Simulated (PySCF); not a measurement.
# HOMO energy and vertical ionisation energy

ωB97X-D3(BJ)/ma-def2-TZVP single points (PySCF) on relaxed neutral molecules. The ionisation energy is the difference of two SCF energies at the neutral's structure.

```
                                       molecule  −ε(HOMO) / eV  vertical ionisation energy / eV
        4-fluorophenol, `Oc1ccc(F)cc1` (C6H5FO)           8.68                             8.53
          2-fluorophenol, `Oc1ccccc1F` (C6H5FO)           8.85                             8.68
        3-fluorophenol, `Oc1cccc(F)c1` (C6H5FO)           8.95                             8.78
                            `CCC(F)=P` (C3H6FP)           9.37                                ?
                      `CP(C)C(F)(F)F` (C3H6F3P)           9.75                             9.63
4-fluorobenzaldehyde, `O=Cc1ccc(F)cc1` (C7H5FO)           9.81                             9.60
       epifluorohydrin, `FC[C@@H]1CO1` (C3H5FO)          10.84                            10.86
```

Q: Fit a straight line to the complete rows and predict the ionisation energy of `CCC(F)=P` (C3H6FP).

A: IE = -0.820 + 1.072·(−ε) (6 points, rms 0.05 eV, correlation 0.998). At 9.37 this gives 9.22 eV; the calculation itself gave 9.28 eV, so the fit is off by 0.06.

(`CCC(F)=P` (C3H6FP)) Run with `OMP_NUM_THREADS=1 python redox_run.py task.json out` on 1 thread of Intel Xeon @ 2.70GHz, a shared host. Structures, frequencies and single points: 8.2 min of wall time.
